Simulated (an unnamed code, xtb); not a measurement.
C4H5BrO2Si: 3 structures ranked

3 gas-phase structures of C4H5BrO2Si, from a drawn sample of its isomers (lower ones may exist). Each was relaxed with GFN2-xTB; where two conformers were screened, the lower at r2SCAN-D4/def2-SVP is listed:

A. `C#C[Si]1(Br)OCCO1`, a singlet
B. `[SiH3]Oc1ccc(Br)o1`, a singlet
C. `Br[SiH2]Oc1ccoc1`, a singlet

Problem. Which do you expect lowest at r2SCAN-D4/def2-SVP, and how would the others follow?

Solution. Calculated order at r2SCAN-D4/def2-SVP: A (0.0), C (2.1), B (35.2) kcal/mol.

Energies above the lowest of each column, in kcal/mol; the last columns are at PBE0-D3(BJ)/def2-SVP geometries:

| structure | GFN2-xTB | HF/STO-3G | r2SCAN-D4/def2-SVP | PBE0-D3(BJ)/def2-SVP | CCSD(T)/def2-SVP + ΔMP2/def2-TZVPP |
| --- | --- | --- | --- | --- | --- |
| A | 24.9 | 0.0 | 0.0 | 0.0 | 0.0 |
| C | 0.0 | 7.8 | 2.1 | 0.7 | 19.3 |
| B | 27.1 | 28.1 | 35.2 | 34.4 | 53.0 |

CCSD(T)/def2-SVP + ΔMP2/def2-TZVPP puts A lowest; GFN2-xTB picks C. Flexible structures stand in one conformer each, not always the lowest. The ΔMP2 step shifts differences by up to 10.9 kcal/mol, which makes them less sure. ΔMP2 is the change of the MP2 energy from the smaller to the larger basis.

Programs: unnamed code, xtb 6.7.1.

Wall times with 13 atoms in the input: unnamed code (15 runs), 0.73 s to 2 min each. They ran on 2 threads of Intel Xeon at 2.7 GHz. The hosts were shared, so the times are rough. The unnamed code was a development build.
